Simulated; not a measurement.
CH5BF2O, singlet: a relaxation.

The input file, in.yaml:

```yaml
crystal:
  periodic: [false, false, false]
  atoms:
    - {symbol: B, position_ang: [-0.406498, -0.185352, -0.591941]}
    - {symbol: O, position_ang: [0.813277, 0.929911, -0.877878]}
    - {symbol: F, position_ang: [-0.259032, -1.179861, -1.510400]}
    - {symbol: F, position_ang: [-1.564557, 0.555138, -0.730067]}
    - {symbol: H, position_ang: [0.793742, 0.693118, -0.039978]}
    - {symbol: C, position_ang: [0.042599, -0.535515, 0.913860]}
    - {symbol: H, position_ang: [0.404703, 1.802216, -1.061637]}
    - {symbol: H, position_ang: [0.153064, 0.218862, 1.727128]}
    - {symbol: H, position_ang: [0.893962, -1.223359, 1.009577]}
    - {symbol: H, position_ang: [-0.871260, -1.075060, 1.161336]}
basis:
  gaussian: {orbitals: def2-TZVP}
hamiltonian: {xc: pbe0, dispersion: d4}
relax: {f_tol: 0.005, max_steps: 200}
```

Launched with

```bash
dft run in.yaml --threads 4 --pin off --events-out ev --progress --plain --max-ram 9574MiB
```

Output of the program:

```
Functional definition: PBE0
  name "PBE0"
  cite "Adamo & Barone, J. Chem. Phys. 110, 6158 (1999) doi:10.1063/1.478522"
  cite "Perdew, Burke & Ernzerhof, Phys. Rev. Lett. 77, 3865 (1996) doi:10.1103/PhysRevLett.77.3865"
  parent pbe
  parameter a = 0.25
  parameter kappa = 0.804
  parameter beta = 0.06672455060314922
  exchange = (1 - a)*pbe_x(kappa = kappa, mu = beta*pi^2/3) + a*exact_x
  correlation = pbe_c(beta = beta)
1032 factors; their error is unknown
mean field evaluation 1: about -9264.4691 eV, gradient 6.9e1 eV
mean field evaluation 2: about -9261.8515 eV, gradient 7.9e1 eV
mean field evaluation 4: about -9272.5349 eV, gradient 2.8e0 eV
mean field evaluation 8: about -9272.5503 eV, gradient 1.3e-1 eV
mean field evaluation 16: about -9272.5685 eV, gradient 2.8e-4 eV
mean field -9272.56847151 eV, -340.7606061552 hartree, gradient 1.9e-5 eV, S^2 0.000000; 0 other end points of the search recorded, 0 dependent functions left out
the calculation of the forces begins
reference -9272.56849997 eV, -340.7606072014 hartree; 21, 21 occupied and 164, 164 virtual orbitals, 1032 factors
relax step   1: F+E_penalty+E_count = -9272.68767166 eV  Δ(F+E_penalty+E_count) = +0.000e0 eV  max|allowed force component| = 8.158e0 eV/Å  Δτ_max = 0.0000 Å  (28 SCF iters, accepted)
relax step   2: F+E_penalty+E_count = -9273.41697953 eV  Δ(F+E_penalty+E_count) = -7.293e-1 eV  max|allowed force component| = 1.163e0 eV/Å  Δτ_max = 0.1432 Å  (29 SCF iters, accepted)
relax step   3: F+E_penalty+E_count = -9273.65321207 eV  Δ(F+E_penalty+E_count) = -2.362e-1 eV  max|allowed force component| = 1.912e0 eV/Å  Δτ_max = 0.1951 Å  (29 SCF iters, accepted)
relax step   4: F+E_penalty+E_count = -9273.81010426 eV  Δ(F+E_penalty+E_count) = -1.569e-1 eV  max|allowed force component| = 8.121e-1 eV/Å  Δτ_max = 0.2000 Å  (28 SCF iters, accepted)
relax step   5: F+E_penalty+E_count = -9273.86844380 eV  Δ(F+E_penalty+E_count) = -5.834e-2 eV  max|allowed force component| = 5.930e-1 eV/Å  Δτ_max = 0.1999 Å  (36 SCF iters, accepted)
relax step   6: F+E_penalty+E_count = -9273.90321899 eV  Δ(F+E_penalty+E_count) = -3.478e-2 eV  max|allowed force component| = 5.072e-1 eV/Å  Δτ_max = 0.1594 Å  (29 SCF iters, accepted)
relax step   7: F+E_penalty+E_count = -9273.91116280 eV  Δ(F+E_penalty+E_count) = -7.944e-3 eV  max|allowed force component| = 2.693e-1 eV/Å  Δτ_max = 0.0317 Å  (31 SCF iters, accepted)
relax step   8: F+E_penalty+E_count = -9273.91620836 eV  Δ(F+E_penalty+E_count) = -5.046e-3 eV  max|allowed force component| = 6.603e-2 eV/Å  Δτ_max = 0.0836 Å  (30 SCF iters, accepted)
relax step   9: F+E_penalty+E_count = -9273.91637397 eV  Δ(F+E_penalty+E_count) = -1.656e-4 eV  max|allowed force component| = 5.063e-2 eV/Å  Δτ_max = 0.0088 Å  (31 SCF iters, accepted)
relax step  10: F+E_penalty+E_count = -9273.90269958 eV  Δ(F+E_penalty+E_count) = +1.367e-2 eV  max|allowed force component| = 8.809e-1 eV/Å  Δτ_max = 0.1849 Å  (29 SCF iters, rejected (line search))
relax step  11: F+E_penalty+E_count = -9273.92025263 eV  Δ(F+E_penalty+E_count) = -3.879e-3 eV  max|allowed force component| = 3.941e-2 eV/Å  Δτ_max = 0.0924 Å  (30 SCF iters, accepted)
relax step  12: F+E_penalty+E_count = -9273.91981726 eV  Δ(F+E_penalty+E_count) = +4.354e-4 eV  max|allowed force component| = 4.417e-1 eV/Å  Δτ_max = 0.0979 Å  (31 SCF iters, rejected (line search))
relax step  13: F+E_penalty+E_count = -9273.92225779 eV  Δ(F+E_penalty+E_count) = -2.005e-3 eV  max|allowed force component| = 2.453e-2 eV/Å  Δτ_max = 0.0487 Å  (30 SCF iters, accepted)
relax step  14: F+E_penalty+E_count = -9273.92392273 eV  Δ(F+E_penalty+E_count) = -1.665e-3 eV  max|allowed force component| = 1.171e-1 eV/Å  Δτ_max = 0.0490 Å  (29 SCF iters, accepted)
relax step  15: F+E_penalty+E_count = -9273.92484915 eV  Δ(F+E_penalty+E_count) = -9.264e-4 eV  max|allowed force component| = 3.184e-1 eV/Å  Δτ_max = 0.0747 Å  (30 SCF iters, accepted)
relax step  16: F+E_penalty+E_count = -9273.93118357 eV  Δ(F+E_penalty+E_count) = -6.334e-3 eV  max|allowed force component| = 7.674e-2 eV/Å  Δτ_max = 0.1125 Å  (29 SCF iters, accepted)
relax step  17: F+E_penalty+E_count = -9273.93908004 eV  Δ(F+E_penalty+E_count) = -7.896e-3 eV  max|allowed force component| = 6.783e-2 eV/Å  Δτ_max = 0.1688 Å  (29 SCF iters, accepted)
relax step  18: F+E_penalty+E_count = -9273.94934444 eV  Δ(F+E_penalty+E_count) = -1.026e-2 eV  max|allowed force component| = 8.379e-2 eV/Å  Δτ_max = 0.2000 Å  (29 SCF iters, accepted)
relax step  19: F+E_penalty+E_count = -9273.92752056 eV  Δ(F+E_penalty+E_count) = +2.182e-2 eV  max|allowed force component| = 1.206e0 eV/Å  Δτ_max = 0.1830 Å  (29 SCF iters, rejected (line search))
relax step  20: F+E_penalty+E_count = -9273.95548563 eV  Δ(F+E_penalty+E_count) = -6.141e-3 eV  max|allowed force component| = 5.003e-2 eV/Å  Δτ_max = 0.0915 Å  (30 SCF iters, accepted)
relax step  21: F+E_penalty+E_count = -9273.95658427 eV  Δ(F+E_penalty+E_count) = -1.099e-3 eV  max|allowed force component| = 4.623e-1 eV/Å  Δτ_max = 0.0978 Å  (30 SCF iters, accepted)
relax step  22: F+E_penalty+E_count = -9273.96780998 eV  Δ(F+E_penalty+E_count) = -1.123e-2 eV  max|allowed force component| = 6.331e-2 eV/Å  Δτ_max = 0.1500 Å  (29 SCF iters, accepted)
relax step  23: F+E_penalty+E_count = -9273.97110146 eV  Δ(F+E_penalty+E_count) = -3.291e-3 eV  max|allowed force component| = 2.998e-2 eV/Å  Δτ_max = 0.1073 Å  (29 SCF iters, accepted)
relax step  24: F+E_penalty+E_count = -9273.92440794 eV  Δ(F+E_penalty+E_count) = +4.669e-2 eV  max|allowed force component| = 1.263e0 eV/Å  Δτ_max = 0.1955 Å  (30 SCF iters, rejected (line search))
relax step  25: F+E_penalty+E_count = -9273.97229084 eV  Δ(F+E_penalty+E_count) = -1.189e-3 eV  max|allowed force component| = 2.385e-2 eV/Å  Δτ_max = 0.0615 Å  (30 SCF iters, accepted)
relax step  26: F+E_penalty+E_count = -9273.97043536 eV  Δ(F+E_penalty+E_count) = +1.855e-3 eV  max|allowed force component| = 3.024e-1 eV/Å  Δτ_max = 0.0848 Å  (29 SCF iters, rejected (line search))
relax step  27: F+E_penalty+E_count = -9273.97270720 eV  Δ(F+E_penalty+E_count) = -4.164e-4 eV  max|allowed force component| = 1.135e-2 eV/Å  Δτ_max = 0.0366 Å  (29 SCF iters, accepted)
relax step  28: F+E_penalty+E_count = -9273.97268121 eV  Δ(F+E_penalty+E_count) = +2.599e-5 eV  max|allowed force component| = 9.299e-2 eV/Å  Δτ_max = 0.0488 Å  (29 SCF iters, rejected (line search))
relax step  29: F+E_penalty+E_count = -9273.97277251 eV  Δ(F+E_penalty+E_count) = -6.531e-5 eV  max|allowed force component| = 1.449e-2 eV/Å  Δτ_max = 0.0151 Å  (30 SCF iters, accepted)
relax step  30: F+E_penalty+E_count = -9273.97288323 eV  Δ(F+E_penalty+E_count) = -1.107e-4 eV  max|allowed force component| = 2.158e-2 eV/Å  Δτ_max = 0.0241 Å  (29 SCF iters, accepted)
relax step  31: F+E_penalty+E_count = -9273.97290553 eV  Δ(F+E_penalty+E_count) = -2.230e-5 eV  max|allowed force component| = 1.769e-2 eV/Å  Δτ_max = 0.0105 Å  (30 SCF iters, accepted)
relax step  32: F+E_penalty+E_count = -9273.97291464 eV  Δ(F+E_penalty+E_count) = -9.119e-6 eV  max|allowed force component| = 8.334e-3 eV/Å  Δτ_max = 0.0036 Å  (31 SCF iters, accepted)
relax step  33: F+E_penalty+E_count = -9273.97291881 eV  Δ(F+E_penalty+E_count) = -4.162e-6 eV  max|allowed force component| = 1.667e-3 eV/Å  Δτ_max = 0.0010 Å  (31 SCF iters, accepted)
Total energy: -9273.97294830 eV, -340.8122197253 hartree
Atom 0 at    -0.585673    -0.160390    -0.325828 Å, force    -0.000879     0.000740    -0.001667 eV/Å
Atom 1 at     0.972574     1.170607    -0.624171 Å, force    -0.000321     0.000076    -0.000384 eV/Å
Atom 2 at    -0.441642    -0.776695    -1.514388 Å, force     0.000186     0.000175     0.001010 eV/Å
Atom 3 at    -1.543852     0.785428    -0.301222 Å, force     0.000704    -0.000595     0.000416 eV/Å
Atom 4 at     0.533409     2.025453    -0.686461 Å, force    -0.000087     0.000128     0.000267 eV/Å
Atom 5 at    -0.127460    -0.861692     0.993554 Å, force    -0.000061     0.000144    -0.000275 eV/Å
Atom 6 at     1.281082     0.964398    -1.512885 Å, force     0.000317    -0.000301     0.000060 eV/Å
Atom 7 at    -0.038824    -0.156193     1.821146 Å, force     0.000132    -0.000146     0.000188 eV/Å
Atom 8 at     0.824520    -1.380433     0.870567 Å, force     0.000061    -0.000005     0.000184 eV/Å
Atom 9 at    -0.874134    -1.610387     1.279686 Å, force    -0.000053    -0.000215     0.000200 eV/Å
Dipole moment:     0.377193     0.354814    -0.113229 e Å

[the SCF lines of later steps are left out]
```

Hardware: 4 CPU threads of an Arm Neoverse V1, shared host. Wall time about 74 s.
